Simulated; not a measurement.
Born–Oppenheimer molecular dynamics of BBrClH$_{4}$NO (9 atoms, charge 0, multiplicity 1). It starts at the highest image of a converged band. Of that band: The profile has 2 maxima (images 5, 7) with wells between them (image 6): this band takes more than one step, which may be the mechanism or a detour left from its start path. A vibrational analysis at the climbing image gives one clearly imaginary mode, 297i cm⁻¹: a first-order saddle point.

Computed with an electronic-structure code, RKS PBE-D4/def2-SVP.

```
ensemble                      : NVE (velocity Verlet)
time step                     : 0.5 fs
steps asked                   : 200
starting velocities drawn for : 300 K
seed                          : 8901
```

Frames 0.5 fs apart, positions in Å, forces in eV/Å.

Velocities at 85 fs (Å/ps):

```
B 1.30 1.89 3.14
O 0.21 -3.70 -1.57
H -35.76 -16.43 0.61
N 1.63 3.02 -0.15
H 1.55 -15.61 12.24
H 13.13 1.66 -19.18
Cl 0.34 1.11 1.91
Br -0.30 -0.35 -0.88
H -7.10 15.45 2.56
```

```xyz
9
Properties=species:S:1:pos:R:3:forces:R:3 time_fs=85 energy_less_start_eV=0.083 T=209
B 0.125 0.625 0.027 0.28 -0.29 0.14
O 0.067 -0.234 1.506 -0.40 1.10 0.22
H -0.805 -0.702 1.420 0.17 0.33 0.19
N 1.358 0.173 -0.578 -0.27 0.35 -0.28
H 1.824 -0.674 -0.278 -0.01 -0.28 0.25
H 1.504 0.326 -1.576 -0.06 0.10 -0.03
Cl -1.545 0.232 -0.779 0.50 0.13 0.38
Br 0.165 2.582 0.770 -0.20 -0.38 -0.04
H -0.051 0.571 2.137 -0.01 -1.05 -0.83
9
Properties=species:S:1:pos:R:3:forces:R:3 time_fs=85.5 energy_less_start_eV=0.105 T=186
B 0.126 0.626 0.028 0.28 -0.33 0.11
O 0.067 -0.236 1.505 -1.04 0.95 0.30
H -0.823 -0.710 1.421 0.80 0.67 0.22
N 1.359 0.175 -0.578 -0.01 0.05 -0.51
H 1.825 -0.682 -0.271 -0.21 0.09 0.09
H 1.510 0.327 -1.585 -0.13 0.03 0.40
Cl -1.545 0.232 -0.778 0.48 0.12 0.38
Br 0.165 2.582 0.769 -0.20 -0.38 -0.03
H -0.055 0.577 2.138 0.02 -1.21 -0.95
9
Properties=species:S:1:pos:R:3:forces:R:3 time_fs=86 energy_less_start_eV=0.138 T=150
B 0.127 0.627 0.030 0.27 -0.37 0.08
O 0.067 -0.238 1.504 -1.53 0.80 0.33
H -0.839 -0.716 1.421 1.29 0.93 0.22
N 1.360 0.176 -0.578 0.23 -0.22 -0.69
H 1.825 -0.690 -0.265 -0.38 0.43 -0.07
H 1.516 0.328 -1.594 -0.20 -0.03 0.76
Cl -1.545 0.233 -0.777 0.47 0.12 0.38
Br 0.165 2.582 0.769 -0.20 -0.37 -0.01
H -0.058 0.581 2.135 0.05 -1.29 -1.00
9
Properties=species:S:1:pos:R:3:forces:R:3 time_fs=86.5 energy_less_start_eV=0.168 T=117
B 0.128 0.627 0.032 0.27 -0.39 0.03
O 0.067 -0.239 1.504 -1.86 0.65 0.31
H -0.852 -0.720 1.423 1.62 1.10 0.21
N 1.360 0.178 -0.578 0.41 -0.45 -0.79
H 1.824 -0.697 -0.258 -0.52 0.70 -0.20
H 1.522 0.329 -1.601 -0.25 -0.08 1.03
Cl -1.545 0.233 -0.776 0.46 0.12 0.38
Br 0.164 2.581 0.769 -0.19 -0.36 -0.01
H -0.062 0.581 2.131 0.06 -1.28 -0.96
9
Properties=species:S:1:pos:R:3:forces:R:3 time_fs=87 energy_less_start_eV=0.186 T=99
B 0.128 0.628 0.033 0.26 -0.40 -0.02
O 0.066 -0.241 1.503 -2.04 0.49 0.24
H -0.860 -0.722 1.425 1.81 1.18 0.19
N 1.361 0.179 -0.579 0.52 -0.63 -0.82
H 1.822 -0.702 -0.252 -0.60 0.90 -0.30
H 1.527 0.330 -1.605 -0.28 -0.11 1.19
Cl -1.544 0.234 -0.775 0.45 0.11 0.38
Br 0.164 2.581 0.768 -0.19 -0.36 0.00
H -0.065 0.579 2.124 0.07 -1.18 -0.86
9
Properties=species:S:1:pos:R:3:forces:R:3 time_fs=87.5 energy_less_start_eV=0.183 T=101
B 0.129 0.629 0.035 0.26 -0.40 -0.08
O 0.065 -0.242 1.502 -2.07 0.31 0.12
H -0.865 -0.720 1.428 1.86 1.18 0.16
N 1.362 0.181 -0.579 0.57 -0.73 -0.77
H 1.819 -0.705 -0.247 -0.64 1.01 -0.37
H 1.532 0.330 -1.607 -0.30 -0.13 1.25
Cl -1.544 0.234 -0.774 0.45 0.11 0.38
Br 0.164 2.581 0.768 -0.19 -0.35 0.00
H -0.068 0.573 2.116 0.06 -1.00 -0.68
9
Properties=species:S:1:pos:R:3:forces:R:3 time_fs=88 energy_less_start_eV=0.161 T=125
B 0.130 0.629 0.036 0.26 -0.38 -0.16
O 0.064 -0.243 1.502 -1.96 0.12 -0.04
H -0.865 -0.716 1.431 1.78 1.10 0.12
N 1.363 0.182 -0.580 0.53 -0.77 -0.64
H 1.814 -0.706 -0.243 -0.62 1.02 -0.41
H 1.535 0.331 -1.605 -0.30 -0.12 1.19
Cl -1.544 0.235 -0.773 0.45 0.11 0.38
Br 0.164 2.581 0.767 -0.19 -0.35 0.00
H -0.071 0.565 2.105 0.05 -0.73 -0.44
9
Properties=species:S:1:pos:R:3:forces:R:3 time_fs=88.5 energy_less_start_eV=0.127 T=163
B 0.131 0.630 0.038 0.27 -0.36 -0.24
O 0.062 -0.245 1.501 -1.71 -0.08 -0.26
H -0.861 -0.709 1.434 1.56 0.94 0.07
N 1.365 0.183 -0.581 0.43 -0.73 -0.43
H 1.808 -0.704 -0.239 -0.56 0.95 -0.41
H 1.538 0.331 -1.601 -0.27 -0.10 1.02
Cl -1.543 0.236 -0.772 0.45 0.11 0.38
Br 0.164 2.580 0.767 -0.19 -0.35 0.00
H -0.074 0.556 2.094 0.02 -0.37 -0.13
9
Properties=species:S:1:pos:R:3:forces:R:3 time_fs=89 energy_less_start_eV=0.091 T=201
B 0.132 0.630 0.040 0.27 -0.33 -0.33
O 0.061 -0.246 1.501 -1.29 -0.28 -0.50
H -0.853 -0.700 1.437 1.18 0.70 0.01
N 1.366 0.184 -0.582 0.26 -0.62 -0.16
H 1.800 -0.700 -0.237 -0.45 0.78 -0.37
H 1.540 0.330 -1.594 -0.23 -0.06 0.75
Cl -1.543 0.236 -0.771 0.45 0.11 0.38
Br 0.164 2.580 0.766 -0.18 -0.35 0.00
H -0.077 0.545 2.082 -0.01 0.05 0.23
9
Properties=species:S:1:pos:R:3:forces:R:3 time_fs=89.5 energy_less_start_eV=0.069 T=225
B 0.134 0.630 0.041 0.27 -0.30 -0.42
O 0.059 -0.247 1.500 -0.72 -0.42 -0.75
H -0.842 -0.689 1.441 0.64 0.37 -0.06
N 1.367 0.185 -0.583 0.03 -0.44 0.16
H 1.791 -0.694 -0.235 -0.30 0.53 -0.30
H 1.542 0.330 -1.586 -0.17 0.00 0.39
Cl -1.542 0.237 -0.770 0.46 0.11 0.38
Br 0.163 2.580 0.766 -0.18 -0.36 0.00
H -0.080 0.535 2.071 -0.03 0.51 0.60
9
Properties=species:S:1:pos:R:3:forces:R:3 time_fs=90 energy_less_start_eV=0.069 T=224
B 0.135 0.630 0.042 0.27 -0.26 -0.50
O 0.057 -0.249 1.499 0.00 -0.47 -0.97
H -0.829 -0.677 1.444 -0.05 -0.03 -0.13
N 1.369 0.186 -0.584 -0.24 -0.21 0.51
H 1.782 -0.687 -0.234 -0.12 0.21 -0.19
H 1.544 0.329 -1.576 -0.10 0.06 -0.03
Cl -1.542 0.237 -0.769 0.47 0.11 0.37
Br 0.163 2.579 0.765 -0.18 -0.36 0.00
H -0.082 0.526 2.061 -0.06 0.95 0.94
9
Properties=species:S:1:pos:R:3:forces:R:3 time_fs=90.5 energy_less_start_eV=0.095 T=196
B 0.136 0.630 0.043 0.26 -0.23 -0.57
O 0.055 -0.250 1.498 0.80 -0.38 -1.11
H -0.817 -0.666 1.447 -0.84 -0.47 -0.21
N 1.370 0.186 -0.585 -0.53 0.07 0.86
H 1.772 -0.679 -0.234 0.08 -0.16 -0.06
H 1.545 0.329 -1.567 -0.02 0.13 -0.47
Cl -1.542 0.238 -0.767 0.48 0.11 0.37
Br 0.163 2.579 0.765 -0.17 -0.36 0.00
H -0.085 0.519 2.054 -0.06 1.29 1.19
```

Of the whole run (100 fs, mean temperature of the second half 156 K): The conserved energy stayed within 0.48 meV per atom of its start (net change 0.064 meV per atom), so the integration is sound. A run of 0.1 ps of so small a system gives no equilibrium averages. The orbitals stay closed-shell, which can raise the energy where a bond breaks towards radicals; this wasn't checked here.

The run took 4.3 min on 4 threads of Arm Neoverse V1, on a shared host, peak memory 0.17 GiB.
